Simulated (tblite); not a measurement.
Compound: C₃H₅F₂O₂Si (doublet state).
Atom-mapped SMILES: `[F:1][CH:2]([F:3])[O:4]/[C:5]=[CH:6]\[O:7][SiH3:8]` (hydrogens: H9 on C2; H10 on C6; H11, H12, H13 on Si8)

The geometry is computed with GFN2-xTB (gas phase). This method treats the open shell by occupation alone, without spin polarisation.

Problem. Give the optimised bond lengths and angles.

Solution. 
```json
{"bond": "F1–C2", "length (Å)": "1.337"}
{"bond": "C2–F3", "length (Å)": "1.348"}
{"bond": "C2–O4", "length (Å)": "1.375"}
{"bond": "O4–C5", "length (Å)": "1.328"}
{"bond": "C5=C6", "length (Å)": "1.319"}
{"bond": "C6–O7", "length (Å)": "1.364"}
{"bond": "O7–Si8", "length (Å)": "1.636"}
{"bond": "C2–H9", "length (Å)": "1.105"}
{"bond": "C6–H10", "length (Å)": "1.079"}
{"bond": "Si8–H11, Si8–H12, Si8–H13", "length (Å)": "1.460"}
```

Bonds in one row agree within 0.01 Å and their mean is given. A selection of angles:
```json
{"angle": "F1–C2–F3", "degrees": "106.9"}
{"angle": "F1–C2–O4", "degrees": "107.7"}
{"angle": "F1–C2–H9", "degrees": "109.3"}
{"angle": "F3–C2–O4", "degrees": "111.6"}
{"angle": "F3–C2–H9", "degrees": "108.0"}
{"angle": "O4–C2–H9", "degrees": "113.2"}
{"angle": "C2–O4–C5", "degrees": "118.6"}
{"angle": "O4–C5–C6", "degrees": "134.1"}
{"angle": "C5–C6–O7", "degrees": "121.7"}
{"angle": "C5–C6–H10", "degrees": "120.8"}
{"angle": "O7–C6–H10", "degrees": "116.9"}
{"angle": "C6–O7–Si8", "degrees": "131.6"}
{"angle": "O7–Si8–H11", "degrees": "110.0"}
{"angle": "O7–Si8–H12", "degrees": "98.1"}
{"angle": "H11–Si8–H12", "degrees": "114.2"}
{"angle": "H11–Si8–H13", "degrees": "109.6"}
```

Torsions: F1–C2–O4–C5 173° (antiperiplanar); C2–O4–C5–C6 30°; O4–C5–C6–O7 17° (synperiplanar); C5–C6–O7–Si8 165° (antiperiplanar). The mirror-image conformer, all signs reversed, is as good.

C5 (carbon bonded to C and O) is bent (angle 134.1°). O7 (oxygen bonded to C and Si) is bent (angle 131.6°). C6 (carbon bonded to C, O and H) is planar (angles 121.7°, 120.8° and 116.9°, sum 359.4°, 0.06 Å off the plane of its three neighbours). The 3 C–O bonds span 1.328 Å (O4–C5, drawn single) to 1.375 Å (C2–O4, drawn single), a spread of 0.047 Å. Of the pairs four or more bonds apart, O7···H9 is among the closest relative to their van der Waals radii: 2.51 Å, 92 % of the sum of Bondi's values. Si8 (silicon bonded to O and 3 H) is distorted tetrahedral (angles from 98.1° to 114.2°).

Point group: C1 (no symmetry element, even within 0.4 Å). Its GFN2-xTB frequencies are all real (lowest 16 cm⁻¹). 3 starts were optimised and ended at 0.00, 0.19 and 1.06 kcal/mol (GFN2-xTB); the lowest of these is shown.

Wall times with 13 atoms in the input: GFN2-xTB harmonic vibrations run, 0.58 s; GFN2-xTB geometry optimisation, 0.75 s. They ran on one thread of Arm Neoverse N1. Each time covers all that its run computed. The hosts were shared, so the times are rough.
